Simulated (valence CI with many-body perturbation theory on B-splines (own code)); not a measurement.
**Fr23+ in three bases**

Calculated by relativistic CI+MBPT: four valence electrons over a frozen Dirac-Fock core [Kr] 4d10 4f14, radial functions for each j: 9 s, 9 p, 8 d, 6 f, 3 g, 1 h, with the one-electron correlation potential Σ1, the two-electron term Σ2, the three-electron term Σ3, Breit, model QED; selected CI, second order for the rest, scaled by the run's own slope (own B-spline code, finite nucleus).

No measured spectrum was set against this ion. As an estimate, levels hold to about 250 cm⁻¹ or 0.2 % of their energy and the worst to 1 %, as in measured heavy ions of charge 2 to 7. The list stops below the first excitations out of the core.

The reference run has the lowest level (5s^2 5p1/2^2) J=0 and an ionisation energy of 674.911 eV. Its largest variational space holds 12709 state functions.

Levels are named by their leading jj configuration (3d3/2^4 stands for four electrons in 3d with j = 3/2), which in mixed levels can hold well under half, so a name can repeat and another be missing.

Changed runs:
A. basis 6 s, 6 p, 5 d, 3 f, 1 g
B. basis 5 s, 5 p, 4 d, 2 f

Excitation energies of the reference run in cm⁻¹, and shifts in cm⁻¹:

```csv
Level,Reference,A,B
(5s^2 5p1/2 5p3/2) J=1,352357,-118,-318
(5s^2 5p1/2 5p3/2) J=2,370995,-35,+7.1
(5s^2 5p3/2^2) J=2,738029,-114,-197
(5s^2 5p3/2^2) J=0,778737,+1.2,+196
(5s 5p1/2^2 5p3/2) J=2,799348,-156,-311
Ionisation energy (eV),674.911,-0.040,-0.110
```

Run times: 3 timed runs behind this needed 43 to 61 s of wall time each, on one thread of Intel Xeon 6975P-C (Granite Rapids). The hosts were shared, so the times are rough.
